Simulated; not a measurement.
Polarisability of the berkelium ion Bk2+, [Rn] 5f9, at imaginary frequency. Calculated with a radial shooting solver on a logarithmic mesh with Libxc functionals: scalar-relativistic Kohn-Sham, LDA (Slater exchange, Perdew-Wang correlation), spin-unpolarised, spherical densities, finite nucleus; Fermi nuclear charge, rms radius 5.82 fm (estimated from 0.836 A^(1/3) + 0.57 fm). Response by self-consistent Sternheimer equations with the Hartree and adiabatic LDA kernel, the relativistic mass of each level held fixed and spin-orbit coupling left out.

w (hartree),alpha1(iw) (bohr^3)
0.00266,12.40
0.0143,12.38
0.0360,12.26
0.0697,11.91
0.118,11.22
0.186,10.22
0.280,9.119
0.413,8.030
0.605,6.879
0.892,5.539
1.35,4.022
2.12,2.532
3.59,1.317
6.94,0.5081
17.5,0.1144

Static values: alpha1 = 12.40 bohr^3 (1.837 angstrom^3; uncoupled 32.21). C6 = 87.18, triple-dipole C9 = 658.7 atomic units. One-pole (London) frequency 4 C6 / (3 alpha1^2) = 0.756 hartree, against 0.657 for minus the highest occupied eigenvalue.

Cost: the calculation behind this took 2.9 s (wall time) on one thread (processor not recorded).
